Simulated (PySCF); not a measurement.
## C2H6GeSi: core ionisation energies

Compound: C₂H₆GeSi.
Geometry (PBE0-D3(BJ)/def2-SVP, Å), atoms numbered from 1 in this order:
```xyz
10
C2H6GeSi angstrom
C      2.587   -1.070    0.036
C      1.704   -0.233    0.043
Si     0.337    0.989    0.044
Ge    -1.719   -0.174   -0.253
H      3.370   -1.808    0.030
H      0.336    1.728    1.342
H      0.549    1.967   -1.065
H     -2.902    0.812   -0.257
H     -1.709   -0.937   -1.589
H     -1.924   -1.183    0.891
```

Method used: delta-SCF UKS SCAN, pcX-2 on the ionised atom, pcseg-1 elsewhere, spin-free X2C (PySCF). These are vertical core ionisation energies against the vacuum level, from separate self-consistent calculations with and without the core hole.

Q: What binding energy does each computed site have?

A: 
| atom(s) | environment | level | binding energy (eV) | 2p1/2 (eV) | above the level's lowest (eV) | count |
| --- | --- | --- | --- | --- | --- | --- |
| Si3 | SiH2 silicon | Si 2p3/2 | 106.94 | 107.56 | 0.00 | 1 |
| C2 | alkyne carbon | C 1s | 290.32 | – | 0.00 | 1 |
| C1 | terminal alkyne carbon | C 1s | 290.43 | – | +0.11 | 1 |
| Si3 | SiH2 silicon | Si 1s | 1846.73 | – | 0.00 | 1 |

The 2 C 1s values lie within 0.11 eV of each other; Gaussian lines of 0.5 eV full width would blend them into one maximum.

Q: Give the binding energy of C 1s of C2 in hartree and in kJ/mol.

A: 290.32 eV = 10.6691 Eh = 28012 kJ/mol.

Spin contamination (⟨S²⟩ against 0.75 for a pure doublet) is marked for C 1s of C1 (0.85) and C 1s of C2 (0.87), which makes these values less certain. Spin–orbit coupling isn't in the SCF: each 2p doublet comes from a relaxed spin-free hole plus a matrix of the shell (mean-field spin–orbit coupling and the ground-state 2p splitting), with 2p3/2 averaged over its two sublevels. 2p1/2 minus 2p3/2 (ligand field included): Si 0.62 eV. No level of germanium is listed. Geometry: PBE0-D3(BJ)/def2-SVP; no solvent, vibrations or thermal averaging.

Hardware: one thread of an Arm Neoverse V1, shared host. Cost: 22 s of wall time.
